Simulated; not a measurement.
# Energy profile

The step: C₃H₉Ga ([CH3][Ga]([CH3])[CH3]) + Si₂NH₇ ([SiH3][NH][SiH3]) → C₂H₁₂GaNSi₂ ([CH3][Ga]([CH3])[N]([SiH3])[SiH3]) + CH₄; bonds formed: C2–H5; dative contacts that become bonds: Ga1–N6; bonds broken: Ga1–C2, H5–N6 (atoms numbered as in the saddle structure below).

```
23
angstrom
Ga -0.6529 -0.7439 -0.1466
C 1.3738 -1.6097 0.0209
C -1.2421 -0.8567 -2.0197
C -1.6674 -1.1742 1.4823
H 1.0911 -0.2011 0.1144
N 0.5132 0.9729 0.1506
Si 0.8289 1.9393 -1.2576
Si 0.4654 1.6676 1.7417
H 1.8936 -1.6950 0.9783
H 0.8586 -2.5699 -0.1229
H 2.1016 -1.5405 -0.7911
H -0.3964 -0.9033 -2.7070
H -1.8518 0.0085 -2.2895
H -1.8532 -1.7498 -2.1683
H -2.2476 -2.0877 1.3324
H -2.3696 -0.3738 1.7268
H -1.0106 -1.3240 2.3405
H -0.4141 2.5572 -1.7967
H 1.4142 1.0647 -2.3092
H 1.7919 3.0289 -0.9400
H -0.8853 2.1979 2.0753
H 0.8133 0.6111 2.7294
H 1.4458 2.7815 1.8563
```

Electronic energies by CCSD(T) at an estimated basis limit (MP2 extrapolated from triple and quadruple zeta, plus CCSD(T) − MP2 in triple zeta), on PBE0-D4/def2-TZVP structures; C3H16GaNSi2, singlet; no counterpoise correction. Computed with an electronic-structure code (basis: def2-TZVPP and def2-QZVPP); correlated methods freeze the cores. Filled d shells of the heavier atoms are correlated. The def2 sets are not built for correlating such inner shells, so the correlated values are less sure here. Extrapolation: Hartree–Fock as exp(−7.88 √X), correlation as X^−2.97.

**Question.** Give the profile in kcal/mol, counted from the separated reactants. (Judge from chemistry; the value comes from the calculation.)

**Answer.** Computed:
| point | kcal/mol |
| --- | --- |
| separated: C3H9Ga (linked as [CH3][Ga]([CH3])[CH3]; Ga1, C2, C3, C4, H9, H10, H11, H12, H13, H14, H15, H16, H17; singlet) + Si2NH7 (linked as [SiH3][NH][SiH3]; H5, N6, Si7, Si8, H18, H19, H20, H21, H22, H23; singlet) | 0.00 |
| start structure | -12.39 |
| saddle | 13.51 |
| end structure | -24.74 |
| separated: C2H12GaNSi2 (linked as [CH3][Ga]([CH3])[N]([SiH3])[SiH3]; Ga1, C3, C4, N6, Si7, Si8, H12, H13, H14, H15, H16, H17, H18, H19, H20, H21, H22, H23; singlet) + CH4 (C2, H5, H9, H10, H11; singlet) | -21.99 |

No T1 diagnostic of these runs exceeds 0.012. The start structure is not quite a true minimum (one mode of 32i cm⁻¹).

The step is the kind of exchange with an N–H group that builds nitride films in atomic layer and chemical vapour deposition. Here a small cluster stands in for the surface site.

For scale, one of the runs: CCSD(T)/def2-TZVPP, 480 basis functions, launched by `dft run in.yaml --threads 4 --pin off --events-out ev --progress --plain --max-ram 66560MiB --backend cuda --devices 0, --max-vram 37GiB`. Hardware: 4 CPU threads of an AMD EPYC 7R13 and a share of one NVIDIA H100, shared host. Wall time 39 s; peak host memory 1.2 GiB.
